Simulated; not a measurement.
Two structures of C$_{2}$H$_{8}$AlN, closed shell, reached by relaxing down either side of one saddle point (PBE0-D4/def2-TZVP). Energies are electronic, without zero-point energy. Basis: def2-TZVPP and def2-QZVPP; cores frozen in the correlated methods. Extrapolation: Hartree–Fock as exp(−7.88 √X), correlation as X^−2.97. First:

| atom | x (Å) | y (Å) | z (Å) |
| --- | --- | --- | --- |
| Al1 | -0.7373 | 1.1840 | 1.2228 |
| N2 | -0.0329 | 0.0527 | 0.0545 |
| C3 | 0.4293 | -1.2707 | 0.3960 |
| C4 | 0.1436 | 0.3507 | -1.3461 |
| H5 | -0.2137 | 1.3572 | -1.5760 |
| H6 | -0.8592 | 0.6974 | 2.7253 |
| H7 | -1.1946 | 2.6003 | 0.6803 |
| H8 | 1.4988 | -1.3947 | 0.1733 |
| H9 | 0.2838 | -1.4692 | 1.4604 |
| H10 | -0.1105 | -2.0448 | -0.1679 |
| H11 | 1.2012 | 0.2931 | -1.6409 |
| H12 | -0.4085 | -0.3562 | -1.9818 |

Second:

| atom | x (Å) | y (Å) | z (Å) |
| --- | --- | --- | --- |
| Al1 | -1.0492 | 1.2435 | 0.6933 |
| N2 | 0.1382 | -0.0897 | -0.2725 |
| C3 | 0.6752 | -1.1881 | 0.5035 |
| C4 | 0.4099 | 0.0166 | -1.5009 |
| H5 | -1.3780 | 2.2259 | -0.5334 |
| H6 | -2.2113 | 0.2598 | 1.1993 |
| H7 | -0.0254 | 1.7605 | 1.8153 |
| H8 | 1.3011 | -1.8485 | -0.1014 |
| H9 | 1.2551 | -0.7765 | 1.3315 |
| H10 | -0.1572 | -1.7492 | 0.9320 |
| H11 | -0.0079 | 0.8515 | -2.0566 |
| H12 | 1.0496 | -0.7059 | -2.0102 |

(1) Which bonds change from the first to the second?

(2) Give the saddle point's structure and its height above each. (To be estimated.)

T1 diagnostic: at most 0.017.

Answers

(1) C₂H₈AlN ([CH3][N]([CH3])[AlH2]) → C₂H₅N (C=NC) + AlH₃ (still joined by a long Al–N bond); bonds formed: Al1–H5; bonds broken: C4–H5; bonds weakened to dative contacts: Al1–N2.

(2) By the calculation: 1.859 eV above the first and 1.072 eV above the second (CCSD(T) at an estimated basis limit (MP2 extrapolated from triple and quadruple zeta, plus CCSD(T) − MP2 in triple zeta)).
Al1  (-0.751, 1.248, 0.638)
N2  (0.732, 0.016, 0.102)
C3  (0.562, -1.385, 0.464)
C4  (0.370, 0.341, -1.114)
H5  (-1.364, 1.013, -0.922)
H6  (-1.598, 0.366, 1.647)
H7  (-0.244, 2.734, 0.845)
H8  (1.245, -2.006, -0.121)
H9  (0.793, -1.515, 1.519)
H10  (-0.462, -1.739, 0.294)
H11  (0.646, 1.323, -1.492)
H12  (0.070, -0.397, -1.861)
(Å)

Such eliminations are a main way in which metal alkyl precursors decompose in metal-organic vapour deposition.

Labels in which every atom is bracketed show which atoms are joined, not bond orders.

For scale, one of the runs: CCSD(T)/def2-TZVPP, 247 basis functions, launched by `dft run in.yaml --threads 4 --pin off --events-out ev --progress --plain --max-ram 9574MiB`. Time: 74 s of wall clock on 4 CPU threads of an Arm Neoverse V2; the host was shared. Peak host memory: 5 GiB.
